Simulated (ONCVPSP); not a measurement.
**Transferability test, ONCV potential for Ra**

Ra, optimised norm-conserving Vanderbilt (ONCV), made with ONCVPSP 4.0.1 (Wu-Cohen, scalar-relativistic). Core [Xe] 4f14 5d10, reference 6s2 6p6 7s1.5 (charge +0.5). Waves: 6s+7s: rc 3.10 bohr, ncon 4, nbas 8, qcut 3.6 1/bohr, 2 projectors; 6p: rc 2.50 bohr, ncon 3, nbas 7, qcut 5.4 1/bohr, 2 projectors, debl 3.4 Ha; d scattering state at 0.08 Ha: rc 2.75 bohr, ncon 4, nbas 7, qcut 3.9 1/bohr, 2 projectors, debl 3.2 Ha. Local part: polynomial inside 2.10 bohr (lpopt 5, dvloc0 0 Ha). Core correction: Teter function, fcfact 4.5, rcfact 1.15.

In the d channel the program set the typed energies aside and used 0.050, 3.250 Ha.

Energies are relative to the spin-unpolarised reference configuration 6s2 6p6 7s1.5; without spin polarisation the order of configurations can differ from experiment.

**Question.** Give the all-electron excitation energy and the error of the potential for: 6s2 6p6 7s2; 6s2 6p6 7s1; 6s2 6p6 7s0; 6s2 6p5 7s2.

**Answer.**

```tsv
valence configuration	charge	ΔE all-electron (eV)	error AE − PS (meV)
6s2 6p6 7s2	0	-2.180	+0.2
6s2 6p6 7s1	+1	3.269	-0.9
6s2 6p6 7s0	+2	13.289	-7.0
6s2 6p5 7s2	+1	18.646	-13
```

Levels in the configuration 6s2 6p5 7s2:

```json
{"level": "6s", "all-electron (eV)": "-44.346", "pseudo (eV)": "-44.395"}
{"level": "6p", "all-electron (eV)": "-25.287", "pseudo (eV)": "-25.281"}
{"level": "7s", "all-electron (eV)": "-9.067", "pseudo (eV)": "-9.064"}
```

Note: no bound ghost flagged; GHOST(+) flagged for s at 38.0 eV, p at 153.0 eV.

Run time: the ONCVPSP run behind this needed 6.3 s of wall time on one thread (processor not recorded).
